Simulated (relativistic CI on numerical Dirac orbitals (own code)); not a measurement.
**One change at a time: Fm⁷⁺**

Base calculation: Dirac-Coulomb-Breit CI, separate exchange-only KLI orbitals for each configuration, model QED, unscaled Slater integrals.

CI space (outside the closed core [Xe] 4f14 5d10 6p6): 5f⁷6s², 5f⁶6s²7s, 5f⁹, 5f⁸6s, 5f⁵6s²7s². Levels of other configurations are missing.

Variants: (1) P86 correlation estimate; (2) configuration mixing switched off; (3) one mean potential for all configurations. Shifts of the energy above 5f⁷6s² ⁸S°7/2, in cm⁻¹, for the lowest level and the first level of each name with at least 55 % of one term (blank where a level changes its place among those of its configuration and J or its character, or is not in the variant):

| Level | Base | Δ(1) | Δ(2) | Δ(3) |
| --- | --- | --- | --- | --- |
| 5f⁷6s² ⁸S°7/2 | 0.0 | 0.0 | 0.0 | 0.0 |
| 5f⁷6s² ⁶P°3/2 | 37913.9 | 0.0 | +61.3 | +81.2 |
| 5f⁷6s² ⁶I°17/2 | 40010.5 | 0.0 | +13.3 | +96.8 |
| 5f⁷6s² ⁶I°11/2 | 41212.9 | 0.0 | +9.2 | +88.3 |
| 5f⁷6s² ⁶I°13/2 | 42850.8 | 0.0 | +3.2 | +80.5 |
| 5f⁷6s² ⁶I°15/2 | 43530.8 | 0.0 | -3.0 | +68.8 |
| 5f⁷6s² ⁶D°1/2 | 52109.4 | 0.0 | -19.9 | +50.3 |
| 5f⁷6s² ⁴N°23/2 | 64824.7 | 0.0 | +2.2 | +115.5 |
| 5f⁷6s² ⁴N°21/2 | 67591.9 | 0.0 | -2.9 | +105.5 |
| 5f⁷6s² ⁴L°19/2 | 74434.0 | 0.0 | -21.9 | +84.0 |

At this charge configurations can still be misplaced by up to about 7 % of their energy. Terms inside the open d or f shell come out 10 to 20 % too wide with unscaled integrals. Levels and lines within the n = 5 or 6 shells can be off by up to 10 % or somewhat more, and those that change n by about 2 %, since core polarisation is missing.

Ionisation energy from the two ground configurations alone: base 116.522 eV; P86 correlation estimate 118.267 eV. The NIST ASD value (theoretical) is 120 eV. The gap of more than 2 % comes from missing correlation, or from a tabulated value that is itself an estimate.

LS names give the leading component of a level, which can be under half, so a name can repeat, a term be missing and a line seem to break the LS rules.

Cost: 4 timed runs behind this took 0.85 to 1.7 s of wall time each, on one thread (processor not recorded).
